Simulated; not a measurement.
`O[SiH](O)Br` + CH₃NH₂ → `NC[SiH](O)Br` + H₂O  (formal exchange of groups at the Si–O bond)

Computed with an electronic-structure code on PBE0-D4/def2-TZVP structures; ΔE is electronic, products minus reactants. CCSD(T)/CBS adds triple-zeta CCSD(T) − MP2 to the extrapolated MP2 energy (def2 sets, frozen cores). This one scheme is used for every species. For Br outer-core shells are correlated without core-valence functions, which leaves a few kJ/mol of doubt a bond. Scalar relativity is left out up to krypton. One conformer a species, not always the lowest.

`O[SiH](O)Br`:

Z-matrix (Å, degrees):
```
Si
O 1 1.631
Br 1 2.230 2 107.4
O 1 1.621 2 109.9 3 -121.9
H 1 1.469 2 113.6 3 119.3
H 2 0.958 1 117.9 3 -25.3
H 4 0.959 1 118.6 2 53.3
```

CH₃NH₂:

```xyz
7

C     0.145    0.372    0.404
N    -0.495   -0.615   -0.449
H     1.129    0.724    0.061
H     0.272   -0.044    1.407
H    -0.506    1.244    0.501
H     0.087   -1.437   -0.543
H    -0.632   -0.245   -1.381
```

`NC[SiH](O)Br`:

```xyz
11

N     0.456    0.441   -1.657
C    -0.107    1.000   -0.430
Si   -0.388   -0.249    0.933
O     1.071   -0.939    1.224
Br   -1.809   -1.811    0.192
H    -0.174   -0.250   -2.047
H     1.324   -0.042   -1.454
H    -1.047    1.510   -0.661
H     0.565    1.779   -0.050
H    -0.999    0.285    2.177
H     1.107   -1.724    1.774
```

H₂O:

```xyz
3

O    -0.031   -0.027   -0.387
H     0.186    0.753    0.128
H    -0.155   -0.726    0.259
```

```tsv
species	CCSD(T)/CBS(def2) energy (Eh)
`O[SiH](O)Br`	-3014.70788
CH₃NH₂	-95.75281
`NC[SiH](O)Br`	-3034.03841
H₂O	-76.37941
```

Task: Work out ΔE.

Result: ΔE = (-3034.03841) + (-76.37941) − (-3014.70788) − (-95.75281) = 0.04287 Eh = +112.6 kJ/mol.

Largest T1 diagnostic among the species: 0.010.

From PBE to PBE0 (25 % exact exchange), in def2-TZVPP and without D4, ΔE moves by +4.6 kJ/mol. In def2-TZVPP, CCSD(T) changes the Hartree–Fock value by −25.4 kJ/mol (the triples alone add −3.5 kJ/mol) and MP2 changes it by −24.8 kJ/mol. The D4 term adds −9.0 kJ/mol with B3LYP and −5.2 kJ/mol with PBE0; it sums over pairs of atoms, weighted by their polarisabilities, and B3LYP, whose exchange is more repulsive, gets the larger term.

B3LYP here is the variant with VWN-RPA as its local correlation; programs differ in this.

Wall times of runs on species here (3 to 11 atoms): PBE0-D4/def2-TZVPP single point (4 runs), 0.2 to 6.5 s each on 2 threads; CCSD(T)/def2-TZVPP single point (4 runs), 0.3 to 82 s each on 2 threads, plus one NVIDIA H100 GPU for one of the runs; PBE0-D4/def2-TZVP relaxation (4 runs), 0.8 to 38 s each on 2 threads, plus one NVIDIA H100 GPU for one of the runs; PBE0-D4/def2-TZVP vibrational analysis (3 runs), 0.8 s to 2.4 min each on 2 threads. The processor was AMD EPYC 7R13 (where recorded). Some hosts and some GPUs were shared with other jobs. The program was a development build.
